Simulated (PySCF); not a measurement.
Ga(H)2(iPr) (C3H9Ga), SMILES C[CH](C)[GaH2].

Geometry: B3LYP-D3(BJ)/def2-SVP. The structure was generated by enumeration; whether it is a known compound was not checked.

Vertical ionisation energy (IE) and electron affinity (EA) in eV. Rows of orbital energies are one-electron estimates. Where ΔSCF, EOM or ADC give a negative EA the extra electron is unbound and the value depends on the basis.

```tsv
level	IE	EA
−ε(HOMO), −ε(LUMO), r2SCAN/def2-TZVP (PySCF)	___	___
−ε(HOMO), −ε(LUMO), PBE/def2-TZVP (PySCF)	6.02	2.27
```

### Question
Some entries are withheld; supply them. (The exact figures need the calculation; the answer reports its results.)

### Answer

- −ε(HOMO), −ε(LUMO), r2SCAN/def2-TZVP (PySCF), IE: 6.24
- −ε(HOMO), −ε(LUMO), r2SCAN/def2-TZVP (PySCF), EA: 1.97
